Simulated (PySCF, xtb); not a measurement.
CH8ClNSi2, SMILES C[Si@@H](Cl)N[SiH3].

GFN2-xTB (xtb 6.7.1) at its own geometry gives an orbital gap of 5.31 eV and a dipole moment of 2.31 D.

Coordinates come from a PBE-D3(BJ)/def2-SVP optimisation. The structure was generated by enumeration; whether it is a known compound was not checked. The values are those of a single conformer.

What does PBE/def2-TZVP (PySCF) give? (An estimate is asked for; the answer gives what the named calculation found.)

gap 5.70 eV (levels -6.46 and -0.76 eV), dipole 1.77 D.
